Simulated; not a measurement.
Problem. These are the eigenvalues of the occupied orbitals of an atom or ion with whole-number occupations (hartree). Method: non-relativistic Kohn-Sham, LB94 model potential, spin-polarised, spherical densities, point nucleus; computed with a radial shooting solver on a logarithmic mesh with Libxc functionals.

1s down: -3223.817
1s up: -3223.811
2s up: -620.5061
2s down: -620.4564
2p up: -601.9282
2p down: -601.9029
3s down: -213.0500
3s up: -213.0347
3p up: -204.2995
3p down: -204.2946
3d up: -188.2181
3d down: -188.1645
4s up: -101.8968
4s down: -101.7108
4p up: -97.97221
4p down: -97.79176
4d up: -91.03016

Which element is it, and in what charge state? The configuration may be excited. Open shells, if any, are filled with parallel spins first.

Solution. Z = 85, astatine, charge +47: At47+ in [Kr] 4d2. The list shows which subshells hold electrons but not how many an open one holds; the 1s level, -3223.8 hartree, gives Z - s = 80.3 by -(Z - s)^2/2, which with screening narrows Z to a few neighbours, and the depths of the outer levels then fix element, charge and occupations together.

Run time: the calculation behind this took 0.26 s of wall time on one thread (processor not recorded).
